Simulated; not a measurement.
## Nudged elastic band run: CH₅ClOSn

Input file:

```yaml
crystal:
  periodic: [false, false, false]
  atoms:
    - { symbol: Sn, position_ang: [0.525988, -0.051946, 0.045969] }
    - { symbol: C, position_ang: [1.064178, 0.005354, 2.137908] }
    - { symbol: H, position_ang: [0.149164, -0.094634, 2.750516] }
    - { symbol: H, position_ang: [1.756372, -0.83001, 2.356309] }
    - { symbol: H, position_ang: [1.555556, 0.972142, 2.358314] }
    - { symbol: H, position_ang: [1.78035, 0.01003, -1.136958] }
    - { symbol: Cl, position_ang: [-0.965319, 1.776083, -0.319937] }
    - { symbol: O, position_ang: [-0.465959, -1.730066, -0.434113] }
    - { symbol: H, position_ang: [-1.339031, -1.754753, 0.003592] }
basis:
  gaussian: { orbitals: def2-SVP }
hamiltonian:
  xc: pbe
neb:
  order_check: false
  images: 7
  f_tol: 0.05
  max_iterations: 60
  final_atoms:
    - { symbol: Sn, position_ang: [-0.18317725, -0.07409838, -1.38305344] }
    - { symbol: C, position_ang: [1.62406724, -0.10025181, 1.85170126] }
    - { symbol: H, position_ang: [0.98380737, -0.9454849, 1.53354666] }
    - { symbol: H, position_ang: [1.97928875, -0.27272623, 2.88593554] }
    - { symbol: H, position_ang: [1.03925404, 0.83870636, 1.81422337] }
    - { symbol: H, position_ang: [2.50182888, -0.0213849, 1.17946731] }
    - { symbol: Cl, position_ang: [-1.37497512, 1.71194605, -0.23812901] }
    - { symbol: O, position_ang: [-0.95014311, -1.59131599, -0.28394669] }
    - { symbol: H, position_ang: [-1.5586518, -1.2431902, 0.40185501] }
  initial_path:
    images:
      - { positions_ang: [[0.525988, -0.051946, 0.045969], [1.064178, 0.005354, 2.137908], [0.149164, -0.094634, 2.750516], [1.756372, -0.83001, 2.356309], [1.555556, 0.972142, 2.358314], [1.78035, 0.01003, -1.136958], [-0.965319, 1.776083, -0.319937], [-0.465959, -1.730066, -0.434113], [-1.339031, -1.754753, 0.003592]] }
      - { positions_ang: [[0.39562566, -0.03625741, 0.034494], [1.14748294, 0.00062195, 2.0765928], [0.21074353, -0.15230993, 2.62654869], [1.85777557, -0.80507406, 2.33187445], [1.57398937, 0.97959153, 2.33776936], [1.8081005, 0.00812127, -0.73991008], [-1.00482237, 1.82920695, -0.43619817], [-0.57900238, -1.69237069, -0.49451234], [-1.34859383, -1.82932959, 0.02494129]] }
      - { positions_ang: [[0.26526332, -0.02056883, 0.023019], [1.23078787, -0.00411011, 2.0152776], [0.27232307, -0.20998587, 2.50258138], [1.95917915, -0.78013813, 2.3074399], [1.59242274, 0.98704106, 2.31722472], [1.835851, 0.00621255, -0.34286217], [-1.04432573, 1.8823309, -0.55245935], [-0.69204576, -1.65467538, -0.55491167], [-1.35815666, -1.90390619, 0.04629059]] }
      - { positions_ang: [[0.13490099, -0.00488024, 0.011544], [1.31409281, -0.00884216, 1.9539624], [0.3339026, -0.2676618, 2.37861407], [2.06058272, -0.75520219, 2.28300535], [1.61085611, 0.99449058, 2.29668008], [1.86360151, 0.00430382, 0.05418575], [-1.0838291, 1.93545485, -0.66872052], [-0.80508914, -1.61698007, -0.61531101], [-1.36771949, -1.97848278, 0.06763988]] }
      - { positions_ang: [[0.00453865, 0.01080834, 6.9e-05], [1.39739774, -0.01357421, 1.8926472], [0.39548213, -0.32533774, 2.25464676], [2.16198629, -0.73026626, 2.25857079], [1.62928948, 1.00194011, 2.27613543], [1.89135201, 0.00239509, 0.45123367], [-1.12333247, 1.9885788, -0.78498169], [-0.91813252, -1.57928477, -0.67571034], [-1.37728232, -2.05305937, 0.08898918]] }
      - { positions_ang: [[-0.04239033, -0.01041834, -0.34571161], [1.45406512, -0.03524361, 1.88241072], [0.54256344, -0.48037453, 2.07437173], [2.11631191, -0.61588125, 2.41541198], [1.48178062, 0.96113167, 2.16065742], [2.04397123, -0.00354991, 0.63329208], [-1.18624313, 1.91942061, -0.64826852], [-0.92613517, -1.58229257, -0.57776943], [-1.42262469, -1.85059208, 0.16720564]] }
      - { positions_ang: [[-0.0893193, -0.03164502, -0.69149222], [1.51073249, -0.05691301, 1.87217423], [0.68964475, -0.63541132, 1.89409671], [2.07063752, -0.50149625, 2.57225317], [1.33427176, 0.92032324, 2.0451794], [2.19659045, -0.0094949, 0.81535049], [-1.24915379, 1.85026242, -0.51155535], [-0.93413781, -1.58530038, -0.47982852], [-1.46796706, -1.64812479, 0.24542209]] }
      - { positions_ang: [[-0.13624828, -0.0528717, -1.03727283], [1.56739987, -0.07858241, 1.86193774], [0.83672606, -0.79044811, 1.71382168], [2.02496314, -0.38711124, 2.72909436], [1.1867629, 0.8795148, 1.92970138], [2.34920967, -0.0154399, 0.9974089], [-1.31206446, 1.78110424, -0.37484218], [-0.94214046, -1.58830818, -0.3818876], [-1.51330943, -1.44565749, 0.32363855]] }
      - { positions_ang: [[-0.18317725, -0.07409838, -1.38305344], [1.62406724, -0.10025181, 1.85170126], [0.98380737, -0.9454849, 1.53354666], [1.97928875, -0.27272623, 2.88593554], [1.03925404, 0.83870636, 1.81422337], [2.50182888, -0.0213849, 1.17946731], [-1.37497512, 1.71194605, -0.23812901], [-0.95014311, -1.59131599, -0.28394669], [-1.5586518, -1.2431902, 0.40185501]] }
```

Run as:

```bash
$ dft run input.yaml --threads 2 --pin off --max-ram 3072MiB --backend cpu --events-out ev --progress --plain --runs-dir out
```

Output, in part (warnings, iteration lines, the closing report on the highest movable image, with atoms numbered from 0):

```
NEB end point (image 0): max|allowed force component| = 1.964e-2 eV/Å (the criterion of neb.relax_end_points is 1.000e-2)
NEB end point (image 8): max|allowed force component| = 2.649e-2 eV/Å (the criterion of neb.relax_end_points is 1.000e-2)
NEB iter   1: max|band force component| = 7.500e0 eV/Å  barrier→ = 3.9022 eV  barrier← = 4.8874 eV  Δτ_max = 0.2000 Å  (289 SCF iters)
NEB iter   2: max|band force component| = 2.576e0 eV/Å  barrier→ = 3.0392 eV  barrier← = 4.0245 eV  Δτ_max = 0.1990 Å  (247 SCF iters)
NEB iter   3: max|band force component| = 2.232e0 eV/Å  barrier→ = 2.7874 eV  barrier← = 3.7727 eV  Δτ_max = 0.2000 Å  (227 SCF iters)
NEB iter   4: max|band force component| = 1.491e0 eV/Å  barrier→ = 2.4351 eV  barrier← = 3.4203 eV  Δτ_max = 0.2000 Å  (230 SCF iters)
NEB iter   5: max|band force component| = 7.074e-1 eV/Å  barrier→ = 2.2112 eV  barrier← = 3.1964 eV  Δτ_max = 0.2000 Å  (223 SCF iters)
NEB iter   6: max|band force component| = 5.867e-1 eV/Å  barrier→ = 2.1413 eV  barrier← = 3.1266 eV  Δτ_max = 0.1546 Å  (210 SCF iters)
NEB iter   7: max|band force component| = 5.232e-1 eV/Å  barrier→ = 1.9887 eV  barrier← = 2.9740 eV  Δτ_max = 0.2000 Å  (204 SCF iters)
NEB iter   8: max|band force component| = 5.107e-1 eV/Å  barrier→ = 1.7895 eV  barrier← = 2.7747 eV  Δτ_max = 0.1030 Å  (204 SCF iters)
NEB iter   9: max|band force component| = 2.533e0 eV/Å  barrier→ = 1.7668 eV  barrier← = 2.7520 eV  CI = image 4  Δτ_max = 0.2000 Å  (202 SCF iters)
NEB iter  10: max|band force component| = 2.595e0 eV/Å  barrier→ = 1.9841 eV  barrier← = 2.9693 eV  CI = image 4  Δτ_max = 0.1999 Å  (219 SCF iters)
NEB iter  11: max|band force component| = 1.668e0 eV/Å  barrier→ = 2.3683 eV  barrier← = 3.3536 eV  CI = image 4  Δτ_max = 0.1982 Å  (216 SCF iters)
NEB iter  12: max|band force component| = 9.334e-1 eV/Å  barrier→ = 2.4369 eV  barrier← = 3.4222 eV  CI = image 4  Δτ_max = 0.1923 Å  (214 SCF iters)
NEB iter  13: max|band force component| = 1.140e0 eV/Å  barrier→ = 2.5597 eV  barrier← = 3.5450 eV  CI = image 4  Δτ_max = 0.1003 Å  (218 SCF iters)
NEB iter  14: max|band force component| = 7.588e-1 eV/Å  barrier→ = 2.4563 eV  barrier← = 3.4415 eV  CI = image 4  Δτ_max = 0.1518 Å  (208 SCF iters)
NEB iter  15: max|band force component| = 1.457e-1 eV/Å  barrier→ = 2.4084 eV  barrier← = 3.3937 eV  CI = image 4  Δτ_max = 0.0548 Å  (207 SCF iters)
NEB iter  16: max|band force component| = 7.958e-2 eV/Å  barrier→ = 2.4045 eV  barrier← = 3.3898 eV  CI = image 4  Δτ_max = 0.0516 Å  (199 SCF iters)
NEB iter  17: max|band force component| = 9.103e-2 eV/Å  barrier→ = 2.4029 eV  barrier← = 3.3881 eV  CI = image 4  Δτ_max = 0.0259 Å  (198 SCF iters)
NEB iter  18: max|band force component| = 4.248e-2 eV/Å  barrier→ = 2.4017 eV  barrier← = 3.3870 eV  CI = image 4  Δτ_max = 0.0516 Å  (201 SCF iters)
NEB iter  19: max|band force component| = 3.043e-1 eV/Å  barrier→ = 2.3999 eV  barrier← = 3.3852 eV  CI = image 4  Δτ_max = 0.0519 Å  (30 SCF iters)
NEB iter  20: max|band force component| = 2.938e-1 eV/Å  barrier→ = 2.3984 eV  barrier← = 3.3837 eV  CI = image 4  Δτ_max = 0.1040 Å  (204 SCF iters)
NEB iter  21: max|band force component| = 2.316e-1 eV/Å  barrier→ = 2.3961 eV  barrier← = 3.3813 eV  CI = image 4  Δτ_max = 0.1207 Å  (200 SCF iters)
NEB iter  22: max|band force component| = 1.148e-1 eV/Å  barrier→ = 2.3944 eV  barrier← = 3.3797 eV  CI = image 4  Δτ_max = 0.0645 Å  (200 SCF iters)
NEB iter  23: max|band force component| = 1.172e-1 eV/Å  barrier→ = 2.3932 eV  barrier← = 3.3785 eV  CI = image 4  Δτ_max = 0.0324 Å  (198 SCF iters)
NEB iter  24: max|band force component| = 8.651e-2 eV/Å  barrier→ = 2.3926 eV  barrier← = 3.3779 eV  CI = image 4  Δτ_max = 0.0324 Å  (205 SCF iters)
NEB iter  25: max|band force component| = 4.062e-2 eV/Å  barrier→ = 2.3921 eV  barrier← = 3.3773 eV  CI = image 4  Δτ_max = 0.0464 Å  (204 SCF iters)
NEB iter  26: max|band force component| = 2.763e-1 eV/Å  barrier→ = 2.3914 eV  barrier← = 3.3766 eV  CI = image 4  Δτ_max = 0.0650 Å  (29 SCF iters)
NEB iter  27: max|band force component| = 9.132e-2 eV/Å  barrier→ = 2.3910 eV  barrier← = 3.3763 eV  CI = image 4  Δτ_max = 0.0534 Å  (199 SCF iters)
NEB iter  28: max|band force component| = 7.364e-2 eV/Å  barrier→ = 2.3907 eV  barrier← = 3.3760 eV  CI = image 4  Δτ_max = 0.0242 Å  (205 SCF iters)
NEB iter  29: max|band force component| = 5.445e-2 eV/Å  barrier→ = 2.3906 eV  barrier← = 3.3758 eV  CI = image 4  Δτ_max = 0.0210 Å  (200 SCF iters)
NEB iter  30: max|band force component| = 2.835e-2 eV/Å  barrier→ = 2.3904 eV  barrier← = 3.3757 eV  CI = image 4  Δτ_max = 0.0705 Å  (372 SCF iters)
NEB iter  31: max|band force component| = 3.793e-1 eV/Å  barrier→ = 2.3904 eV  barrier← = 3.3757 eV  CI = image 4  Δτ_max = 0.1294 Å  (29 SCF iters)
NEB iter  32: max|band force component| = 2.374e-1 eV/Å  barrier→ = 2.3917 eV  barrier← = 3.3769 eV  CI = image 4  Δτ_max = 0.0467 Å  (200 SCF iters)
NEB iter  33: max|band force component| = 1.793e-1 eV/Å  barrier→ = 2.3902 eV  barrier← = 3.3755 eV  CI = image 4  Δτ_max = 0.0414 Å  (198 SCF iters)
NEB iter  34: max|band force component| = 9.203e-2 eV/Å  barrier→ = 2.3901 eV  barrier← = 3.3754 eV  CI = image 4  Δτ_max = 0.0193 Å  (199 SCF iters)
NEB iter  35: max|band force component| = 3.692e-2 eV/Å  barrier→ = 2.3901 eV  barrier← = 3.3753 eV  CI = image 4  Δτ_max = 0.0000 Å  (400 SCF iters)
Total energy: -21503.17039856 eV, -790.2269367746 hartree
Atom 0 at     0.489386    -0.129868    -0.519232 Å, force     0.001993    -0.001214     0.006094 eV/Å
Atom 1 at     1.087444    -0.101021     1.839809 Å, force    -0.000944     0.001873    -0.010577 eV/Å
Atom 2 at     0.741597    -1.091519     2.194596 Å, force    -0.001558    -0.000612     0.003306 eV/Å
Atom 3 at     2.133104     0.078414     2.156811 Å, force     0.001393    -0.000093     0.001737 eV/Å
Atom 4 at     0.444951     0.736372     2.178466 Å, force    -0.000919     0.000449     0.004025 eV/Å
Atom 5 at     2.074519    -0.276334     0.101162 Å, force    -0.000454     0.000141    -0.003137 eV/Å
Atom 6 at    -0.596386     1.996802    -0.429641 Å, force     0.000300    -0.001215     0.000299 eV/Å
Atom 7 at    -0.911080    -1.559757    -0.290997 Å, force     0.000447     0.000564    -0.001667 eV/Å
Atom 8 at    -1.402236    -1.350890     0.530626 Å, force    -0.000258     0.000106    -0.000080 eV/Å
Dipole moment:     0.303400    -0.152619     0.255246 e Å
```

It converged. The band force fell under the threshold earlier too, but the program's further tests of the path sent the band on. Neighbouring images differ by up to 2.2 eV, so the band resolves the path poorly. A vibrational analysis at the climbing image gives one clearly imaginary mode, 1053i cm⁻¹: a first-order saddle point. The orbitals stay closed-shell, which can raise the energy where a bond breaks towards radicals; this wasn't checked here.

Final band (atoms are numbered from 1 in the order of the input):

```csv
image,path coordinate (Å),energy (kJ/mol),Sn1–C2 (Å),Sn1–H6 (Å),C2–H6 (Å)
0,0.00,0.0,2.16,1.73,3.35
1,0.91,0.1,2.16,1.72,3.36
2,1.83,0.1,2.16,1.72,3.37
3,2.74,44.1,2.13,1.70,2.82
4,3.65,230.6,2.43,1.71,2.01
5,4.35,21.6,2.69,1.99,1.30
6,5.05,-87.7,3.25,2.58,1.11
7,5.75,-94.1,3.56,3.18,1.11
8,6.45,-95.1,3.71,3.71,1.11
```

The run took 6.5 min on 2 threads of Arm Neoverse V1, on a shared host, peak memory 0.14 GiB.
